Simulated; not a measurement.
The caesium ion Cs5+, configuration [Kr] 4d10 5s2 5p2.

Method: Dirac Kohn-Sham, LDA (Slater exchange, Perdew-Wang correlation), spin-unpolarised, spherical densities, finite nucleus; open shells fill j = l - 1/2 first; Fermi nuclear charge, rms radius 4.8041 fm; computed with a radial shooting solver on a logarithmic mesh with Libxc functionals.

Energy parts (eV):
total: -211648.42
kinetic: 225331.50
electron-nucleus: -511940.22
Hartree: 79984.52
exchange-correlation: -5024.21

Orbitals (lengths in bohr, moments of r in powers of bohr; r(max) is where P^2 peaks):
orbital  occ.  eigenvalue (eV)   r(max)
1s1/2       2        -35789.36  0.01680
2s1/2       2        -5662.485  0.09512
2p1/2       2        -5333.508  0.07270
2p3/2       4        -4981.678  0.07769
3s1/2       2        -1222.892   0.2730
3p1/2       2        -1085.119   0.2594
3p3/2       4        -1017.710   0.2704
3d3/2       4        -774.5735   0.2184
3d5/2       6        -760.2434   0.2215
4s1/2       2        -276.9747   0.6424
4p1/2       2        -227.4288   0.6557
4p3/2       4        -213.4908   0.6802
4d3/2       4        -132.6121   0.7144
4d5/2       6        -130.2791   0.7227
5s1/2       2         -78.5869    1.485
5p1/2       2         -64.5265    1.613
5p3/2       0         -62.1311    1.670

The highest occupied level is 5p1/2 at -64.526 eV. The density falls to 0.001 e/bohr^3 at r = 3.20 bohr.

Timing: the calculation behind this took 0.16 s (wall time) on one thread (processor not recorded).
